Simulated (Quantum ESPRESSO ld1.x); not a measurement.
All-electron atom: Ba II in [Xe] 6s1.

Calculated with ld1.x of Quantum ESPRESSO 7.5: Dirac Kohn-Sham, PBE, spin-unpolarised, spherical densities, point nucleus; speed of light set to 1370.36 atomic units (10 times the physical value, a model run).

Energy parts (eV):
| part | energy |
|---|---|
| total | -214640 |
| kinetic | 214694 |
| electron-nucleus | -508150 |
| Hartree | 84019 |
| exchange-correlation | -5203 |

Orbitals (lengths in bohr, moments of r in powers of bohr; <r^-3> diverges for s and p1/2; r(90%) holds 90 % of the orbital's charge):
orbital  occ.  eigenvalue (eV)  r(90%)  <r^-3>  small-component weight
1s1/2       2       -35587.479  0.0482       -                4.10e-04
2s1/2       2        -5478.860   0.179       -                8.69e-05
2p1/2       2        -5169.905   0.160       -                8.73e-05
2p3/2       4        -5166.466   0.160    5841                8.72e-05
3s1/2       2        -1160.231   0.448       -                2.63e-05
3p1/2       2        -1028.123   0.443       -                2.57e-05
3p3/2       4        -1027.464   0.443    1124                2.57e-05
3d3/2       4         -781.744   0.417   185.6                2.46e-05
3d5/2       6         -781.587   0.417   185.4                2.46e-05
4s1/2       2         -231.100    1.01       -                7.89e-06
4p1/2       2         -182.874    1.06       -                7.28e-06
4p3/2       4         -182.736    1.06   234.3                7.28e-06
4d3/2       4          -98.947    1.20   31.38                5.91e-06
4d5/2       6          -98.921    1.20   31.35                5.91e-06
5s1/2       2          -36.913    2.45       -                1.65e-06
5p1/2       2          -24.419    2.81       -                1.29e-06
5p3/2       4          -24.400    2.81   32.13                1.29e-06
6s1/2       1           -7.340    6.43       -                2.57e-07

The highest occupied level is 6s1/2 at -7.340 eV. The density falls to 0.001 e/bohr^3 at r = 4.76 bohr.

Time and hardware: the run behind this took 2 s of wall time on one thread (processor not recorded).
